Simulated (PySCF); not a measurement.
Isomers of C5H8F2O.

All values: CAM-B3LYP/def2-SVPD (PySCF) at GFN2-xTB geometries, gas phase, one conformer each. Core orbitals are frozen in the response; Δα² is half the sum of the squared differences of the principal polarisabilities.

Task: Rank by HOMO–LUMO gap, lowest first.
A. `[CH3:1][O:2][CH2:3]/[CH:4]=[CH:5]\[CH:6]([F:7])[F:8]` with C1–O2–C3–C4 -178°, O2–C3–C4–C5 -164°, C4–C5–C6–F7 -55°
B. `[CH3:1][CH2:2][C@@:3]([CH3:4])([F:5])[C:6](=[O:7])[F:8]` with C1–C2–C3–C4 180°, C2–C3–C6–O7 67°
C. `[CH3:1][C@@:2]1([F:3])[CH2:4][CH2:5][C@H:6]([F:7])[O:8]1` with C1–C2–C4–C5 140°, C2–C4–C5–C6 -1°, C4–C5–C6–F7 104°, C5–C6–O8–C2 29°
D. `[CH2:1]=[CH:2][C@H:3]([O:4][CH3:5])[CH:6]([F:7])[F:8]` with C1–C2–C3–O4 0°, C2–C3–O4–C5 160°, C2–C3–C6–F7 -163°

Result: A (9.59 eV), D (10.30 eV), B (10.94 eV), C (11.94 eV).

Task: Rank by HOMO energy, lowest first.
A. `[CH2:1]=[CH:2][C@H:3]([CH2:4][F:5])[O:6][CH2:7][F:8]` with C1–C2–C3–C4 -100°, C2–C3–C4–F5 66°, C2–C3–O6–C7 -155°, C3–O6–C7–F8 -75°
B. `[CH2:1]=[CH:2][C@H:3]([O:4][CH3:5])[CH:6]([F:7])[F:8]` with C1–C2–C3–O4 0°, C2–C3–O4–C5 160°, C2–C3–C6–F7 -163°
C. `[CH3:1][CH2:2][C@@:3]([CH3:4])([F:5])[C:6](=[O:7])[F:8]` with C1–C2–C3–C4 180°, C2–C3–C6–O7 67°
D. `[CH3:1][C@@:2]1([F:3])[CH2:4][CH2:5][C@H:6]([F:7])[O:8]1` with C1–C2–C4–C5 140°, C2–C4–C5–C6 -1°, C4–C5–C6–F7 104°, C5–C6–O8–C2 29°
E. `[F:1][CH2:2][O:3][C@@H:4]1[CH2:5][CH2:6][C@H:7]1[F:8]` with F1–C2–O3–C4 72°, C2–O3–C4–C5 -178°, O3–C4–C5–C6 -133°, C4–C5–C6–C7 14°, C5–C6–C7–F8 -132°, O3–C4–C7–C6 131°

Result: D (-10.81 eV), C (-10.63 eV), E (-9.67 eV), A (-9.36 eV), B (-9.17 eV).

Task: Rank by polarisability anisotropy Δα, lowest first.
A. `[CH3:1][C@@:2]1([F:3])[CH2:4][CH2:5][C@H:6]([F:7])[O:8]1` with C1–C2–C4–C5 140°, C2–C4–C5–C6 -1°, C4–C5–C6–F7 104°, C5–C6–O8–C2 29°
B. `[CH3:1][CH2:2][C@@:3]([CH3:4])([F:5])[C:6](=[O:7])[F:8]` with C1–C2–C3–C4 180°, C2–C3–C6–O7 67°
C. `[F:1][CH2:2][O:3][C@@H:4]1[CH2:5][CH2:6][C@H:7]1[F:8]` with F1–C2–O3–C4 72°, C2–O3–C4–C5 -178°, O3–C4–C5–C6 -133°, C4–C5–C6–C7 14°, C5–C6–C7–F8 -132°, O3–C4–C7–C6 131°
D. `[CH3:1][O:2][CH2:3]/[CH:4]=[CH:5]\[CH:6]([F:7])[F:8]` with C1–O2–C3–C4 -178°, O2–C3–C4–C5 -164°, C4–C5–C6–F7 -55°
E. `[CH2:1]=[CH:2][C@H:3]([O:4][CH3:5])[CH:6]([F:7])[F:8]` with C1–C2–C3–O4 0°, C2–C3–O4–C5 160°, C2–C3–C6–F7 -163°
F. `[CH2:1]=[CH:2][C@H:3]([CH2:4][F:5])[O:6][CH2:7][F:8]` with C1–C2–C3–C4 -100°, C2–C3–C4–F5 66°, C2–C3–O6–C7 -155°, C3–O6–C7–F8 -75°

Result: B (0.74 Å³), A (1.67 Å³), C (2.14 Å³), E (2.96 Å³), F (3.42 Å³), D (4.74 Å³).

All values together:

| SMILES | μ (D) | HOMO (eV) | LUMO (eV) | α (Å³) | Δα (Å³) |
| --- | --- | --- | --- | --- | --- |
| FCO[C@@H]1CC[C@H]1F | 2.13 | -9.67 | 1.39 | 9.38 | 2.14 |
| C=C[C@H](OC)C(F)F | 1.41 | -9.17 | 1.13 | 10.00 | 2.96 |
| C[C@@]1(F)CC[C@H](F)O1 | 3.88 | -10.81 | 1.13 | 9.21 | 1.67 |
| CC[C@@](C)(F)C(=O)F | 2.84 | -10.63 | 0.31 | 9.44 | 0.74 |
| C=C[C@H](CF)OCF | 1.87 | -9.36 | 0.95 | 10.05 | 3.42 |
| COC/C=C\C(F)F | 2.13 | -9.08 | 0.51 | 10.18 | 4.74 |

Conformers: `[F:1][CH2:2][O:3][C@@H:4]1[CH2:5][CH2:6][C@H:7]1[F:8]` with F1–C2–O3–C4 72°, C2–O3–C4–C5 -178°, O3–C4–C5–C6 -133°, C4–C5–C6–C7 14°, C5–C6–C7–F8 -132°, O3–C4–C7–C6 131°; `[CH2:1]=[CH:2][C@H:3]([O:4][CH3:5])[CH:6]([F:7])[F:8]` with C1–C2–C3–O4 0°, C2–C3–O4–C5 160°, C2–C3–C6–F7 -163°; `[CH3:1][C@@:2]1([F:3])[CH2:4][CH2:5][C@H:6]([F:7])[O:8]1` with C1–C2–C4–C5 140°, C2–C4–C5–C6 -1°, C4–C5–C6–F7 104°, C5–C6–O8–C2 29°; `[CH3:1][CH2:2][C@@:3]([CH3:4])([F:5])[C:6](=[O:7])[F:8]` with C1–C2–C3–C4 180°, C2–C3–C6–O7 67°; `[CH2:1]=[CH:2][C@H:3]([CH2:4][F:5])[O:6][CH2:7][F:8]` with C1–C2–C3–C4 -100°, C2–C3–C4–F5 66°, C2–C3–O6–C7 -155°, C3–O6–C7–F8 -75°; `[CH3:1][O:2][CH2:3]/[CH:4]=[CH:5]\[CH:6]([F:7])[F:8]` with C1–O2–C3–C4 -178°, O2–C3–C4–C5 -164°, C4–C5–C6–F7 -55°.

Time and hardware: 6 timed runs behind this (TDDFT CAM-B3LYP/def2-SVPD; inputs of 16 atoms) took 26 s to 2.6 min of wall time each (median 83 s), on one thread of various AMD EPYC, Arm Neoverse and Intel Xeon processors (where recorded). Some hosts were shared with other jobs.
